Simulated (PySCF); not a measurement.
**Löwdin shares of the frontier orbitals**

W(H2S)(CO)5, C5H2O5SW (singlet state).
Geometry (PBE0-D3(BJ)/def2-SVP, Å), atoms numbered from 1 in this order:
```xyz
14
C5H2O5SW angstrom
W      0.1096    0.0043   -0.2277
S      0.1254    0.0052    2.3879
H     -0.8112    0.9152    2.7462
H     -0.6681   -1.0312    2.7486
C      0.1541    0.0111   -2.2216
O      0.1746    0.0151   -3.3717
C      2.1744   -0.0091   -0.2083
O      3.3188   -0.0176   -0.2302
C     -1.9502    0.0180   -0.2675
O     -3.0955    0.0266   -0.3027
C      0.1274    2.0664   -0.2349
O      0.1367    3.2115   -0.2565
C      0.0967   -2.0570   -0.2471
O      0.0880   -3.2024   -0.2712
```

Method used: PySCF 2.14.0, density-fitted response routines, TDDFT CAM-B3LYP/def2-SVPD, vertical, gas phase, core orbitals frozen in the response, def2 core potentials past Kr. Spin–orbit coupling is left out.

Frontier orbitals with the atoms that hold most of them (Löwdin shares over 4%, at most four atoms; ? is withheld):

```json
{"orbital": "LUMO+2", "ε (eV)": "-0.46", "atoms": "C11 22%, C13 22%, O12 15%, O14 15%"}
{"orbital": "LUMO+1", "ε (eV)": "-0.47", "atoms": "C9 21%, C7 19%, O10 14%, O8 14%"}
{"orbital": "LUMO", "ε (eV)": "-1.25", "atoms": "W1 12%, S2 12%, C13 10%, C11 10%"}
{"orbital": "HOMO", "ε (eV)": "?", "atoms": "?"}
{"orbital": "HOMO-1", "ε (eV)": "-7.66", "atoms": "?"}
{"orbital": "HOMO-2", "ε (eV)": "-7.87", "atoms": "W1 48%, C13 7%, C9 7%, C11 7%"}
{"orbital": "HOMO-3", "ε (eV)": "-11.05", "atoms": "S2 71%, W1 8%, H4 5%, H3 5%"}
```

Question: Which atoms hold the HOMO-1, and with what shares?

Answer: W1 (bonded to 5 C and S) 51%; C5 (bonded to O and W) 8%; C11 (bonded to O and W) 8%; C13 (bonded to O and W) 8%. By element: tungsten 51%, carbon 24% or more.

Question: Which atoms hold the HOMO, and with what shares?

Answer: W1 (bonded to 5 C and S) 50%; C5 (bonded to O and W) 9%; O6 (bonded to C) 8%; C7 (bonded to O and W) 8%. By element: tungsten 50%, carbon 17% or more, oxygen 8% or more.

Question: What is the HOMO energy, and the HOMO–LUMO gap?

Answer: ε(HOMO) = -7.54 eV; the gap is 6.29 eV (0.2311 hartree).

Question: How does S1 compare with the orbital gap of 6.29 eV?

Answer: S1 is at 3.13 eV (f = 0.011), 3.16 eV below the gap, made of HOMO→LUMO (86%), HOMO-2→LUMO+1/LUMO+2 (≥10%). Without the coupling terms of the response equations the lowest excitation would equal the gap.

Question: One configuration dominates each of S1, S2 and S3. Which, and how do the shares of the two leading atoms of either orbital change from the occupied to the empty one?

Answer: 
- S1 (3.13 eV, f 0.011), HOMO→LUMO (86%): W1 50% → 12%, C5 9% → at most 11%, S2 at most 8% → 12%; the Löwdin share of tungsten is 50% in HOMO and 12% in LUMO
- S2 (3.16 eV, f 0.0004), HOMO-2→LUMO (87%): W1 48% → 12%, C13 7% → 10%, S2 at most 8% → 12%; the Löwdin share of tungsten is 48% in HOMO-2 and 12% in LUMO
- S3 (3.24 eV, f 0.011), HOMO-1→LUMO (77%): W1 51% → 12%, C5 8% → at most 11%, S2 at most 8% → 12%; the Löwdin share of tungsten is 51% in HOMO-1 and 12% in LUMO

Orbitals of the list HOMO-3 to LUMO+2 that lie within 0.01 eV of each other are written together with a slash and their weights summed (≥ marks a lower bound); for degenerate orbitals outside that list single weights are arbitrary.

Löwdin shares depend on the basis, the more so with diffuse functions.

Run time: the TDDFT CAM-B3LYP/def2-SVPD run behind this (14 atoms in its input) took 21 min (wall time) on one thread of AMD EPYC, with a peak memory of 1.9 GiB. The host was shared, so the time is rough.
